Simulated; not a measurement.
Three-fold rotor about Si1–Te2 in ClH3SiTe (SMILES [SiH3][Te]Cl); single points on GFN2-xTB geometries with the dihedral held.
Staggered geometry (60°) (charge 0, multiplicity 1):
```xyz
6

Si    -0.727    -0.019     0.012
Te     1.394     1.304    -0.122
Cl     2.730    -0.461     0.684
H     -1.000    -0.458     1.376
H     -1.742     0.928    -0.430
H     -0.697    -1.178    -0.873
```

Frozen-core correlation. Filled d and f shells under p-block atoms count as core. CBS: X⁻³ extrapolation of the correlation energy, Hartree–Fock from the larger set. MP2 and its Hartree–Fock in def2-QZVPP are density fitted.

The values were computed with Gaussian orbitals. Each number belongs to the level named beside it. In def2 rows elements past Kr take small-core potentials, without spin–orbit coupling.

Energies above the staggered point (kcal/mol):

```csv
dihedral (°),PBE/def2-TZVPP,"MP2/CBS(def2-TZVPP, def2-QZVPP) + ΔCCSD(T)/def2-TZVPP"
0,1.572,1.581
20,1.177,1.187
40,0.410,0.414
60,0.000,0.000
80,0.322,0.339
100,1.122,1.138
120,1.573,1.578
```

Moments of inertia of the two ends about the bond: 5.731 and 195.870 u Å².

### Question
Fit V = V₃/2 (1 − cos 3φ) + V₆/2 (1 − cos 6φ), φ counted from the staggered point, and estimate the harmonic torsional frequency.

### Answer

V₃ is the energy at φ = 60°; at φ = 20° (mean of both sides) V = 0.25 V₃ + 0.75 V₆. The reduced moment I₁I₂/(I₁ + I₂) = 5.568 u Å² gives F = 16.8576/I = 3.027 cm⁻¹ (a rough rule where the frame isn't a symmetric top). Near the minimum V = kφ²/2 with k = (9V₃ + 36V₆)/2, and ω = √(2Fk), with 1 kcal/mol = 349.755 cm⁻¹.
- PBE/def2-TZVPP: V₃ = 1.57, V₆ = -0.036 kcal/mol, k = 2248 cm⁻¹/rad², ω = 117 cm⁻¹
- MP2/CBS(def2-TZVPP, def2-QZVPP) + ΔCCSD(T)/def2-TZVPP: V₃ = 1.58, V₆ = -0.025 kcal/mol, k = 2329 cm⁻¹/rad², ω = 119 cm⁻¹
